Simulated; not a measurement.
All-electron atom: Dy3+ in [Xe] 4f9 (the NIST ground configuration). Method: scalar-relativistic Kohn-Sham, LDA (Slater exchange, Perdew-Wang correlation), spin-polarised, spherical densities, point nucleus; open shells are filled with parallel spins first (spin-orbit coupling, left out, can overturn this in heavy ions); computed with a radial shooting solver on a logarithmic mesh with Libxc functionals.

Local quantities along the radius. ELF = 1/(1 + alpha^2) is the electron localisation function; alpha = (tau - tau_W)/tau_unif compares the Pauli kinetic energy density with that of the uniform gas (summed over spins); s = |grad rho|/(2 (3 pi^2)^(1/3) rho^(4/3)) is the reduced gradient; -r V(r) is the screened charge that the Kohn-Sham potential of spin up presents (atomic units). tau is taken from the large components.

| r (bohr) | ELF | alpha | s | -r V(r) |
|---|---|---|---|---|
| 0.002096 | 0.999 | 0.02792 | 0.6291 | 65.20 |
| 0.002421 | 0.999 | 0.02963 | 0.6050 | 65.07 |
| 0.002796 | 0.999 | 0.03183 | 0.5861 | 64.93 |
| 0.003229 | 0.999 | 0.03466 | 0.5720 | 64.76 |
| 0.003729 | 0.999 | 0.03830 | 0.5624 | 64.57 |
| 0.004342 | 0.998 | 0.04335 | 0.5572 | 64.33 |
| 0.005014 | 0.998 | 0.04970 | 0.5567 | 64.08 |
| 0.005791 | 0.997 | 0.05822 | 0.5606 | 63.78 |
| 0.006688 | 0.995 | 0.06984 | 0.5692 | 63.45 |
| 0.007723 | 0.993 | 0.08605 | 0.5824 | 63.07 |
| 0.00892 | 0.988 | 0.1092 | 0.6005 | 62.64 |
| 0.0103 | 0.980 | 0.1431 | 0.6232 | 62.15 |
| 0.0119 | 0.964 | 0.1939 | 0.6501 | 61.60 |
| 0.01385 | 0.929 | 0.2769 | 0.6809 | 60.94 |
| 0.01599 | 0.862 | 0.3994 | 0.7077 | 60.24 |
| 0.01847 | 0.746 | 0.5841 | 0.7235 | 59.46 |
| 0.02133 | 0.585 | 0.8428 | 0.7141 | 58.59 |
| 0.02464 | 0.432 | 1.146 | 0.6625 | 57.62 |
| 0.02845 | 0.343 | 1.384 | 0.5626 | 56.54 |
| 0.03286 | 0.333 | 1.414 | 0.4372 | 55.35 |
| 0.03795 | 0.401 | 1.222 | 0.3330 | 54.05 |
| 0.04418 | 0.534 | 0.9342 | 0.2828 | 52.54 |
| 0.05102 | 0.658 | 0.7204 | 0.2917 | 50.97 |
| 0.05892 | 0.731 | 0.6063 | 0.3372 | 49.28 |
| 0.06805 | 0.739 | 0.5950 | 0.4010 | 47.45 |
| 0.07859 | 0.671 | 0.7002 | 0.4633 | 45.49 |
| 0.09076 | 0.527 | 0.9470 | 0.4925 | 43.40 |
| 0.1048 | 0.382 | 1.271 | 0.4459 | 41.20 |
| 0.1211 | 0.343 | 1.384 | 0.3261 | 38.89 |
| 0.1409 | 0.445 | 1.117 | 0.2258 | 36.35 |
| 0.1628 | 0.610 | 0.7993 | 0.2283 | 33.87 |
| 0.188 | 0.721 | 0.6225 | 0.3063 | 31.35 |
| 0.2171 | 0.731 | 0.6070 | 0.4249 | 28.82 |
| 0.2507 | 0.607 | 0.8053 | 0.5491 | 26.30 |
| 0.2895 | 0.355 | 1.347 | 0.5832 | 23.80 |
| 0.3344 | 0.234 | 1.811 | 0.3974 | 21.33 |
| 0.3862 | 0.352 | 1.355 | 0.1873 | 18.91 |
| 0.4496 | 0.607 | 0.8046 | 0.1853 | 16.43 |
| 0.5192 | 0.717 | 0.6280 | 0.2916 | 14.19 |
| 0.5996 | 0.700 | 0.6548 | 0.4212 | 12.16 |
| 0.6925 | 0.586 | 0.8407 | 0.5428 | 10.38 |
| 0.7997 | 0.423 | 1.167 | 0.6122 | 8.862 |
| 0.9236 | 0.332 | 1.419 | 0.5857 | 7.591 |
| 1.067 | 0.373 | 1.296 | 0.5222 | 6.546 |
| 1.232 | 0.507 | 0.9869 | 0.5346 | 5.704 |
| 1.434 | 0.621 | 0.7817 | 0.6591 | 5.012 |
| 1.656 | 0.638 | 0.7538 | 0.8751 | 4.519 |
| 1.913 | 0.560 | 0.8863 | 1.214 | 4.156 |
| 2.209 | 0.390 | 1.251 | 1.756 | 3.884 |
| 2.551 | 0.185 | 2.102 | 2.675 | 3.671 |
| 2.946 | 0.053 | 4.222 | 4.332 | 3.495 |
| 3.402 | 0.009 | 10.32 | 7.534 | 3.347 |
| 3.929 | 0.001 | 31.38 | 14.19 | 3.227 |
| 4.574 | 0.000 | 131.7 | 30.45 | 3.131 |
| 5.283 | 0.000 | 659.2 | 68.99 | 3.070 |

On this mesh the ELF has minima near r = 0.033, 0.12, 0.33, 0.92 bohr, which separate the shells, and maxima near 0.068 (0.74), 0.22 (0.73), 0.52 (0.72), 1.7 (0.64).

The run behind this took 0.29 s of wall time on one thread (processor not recorded).
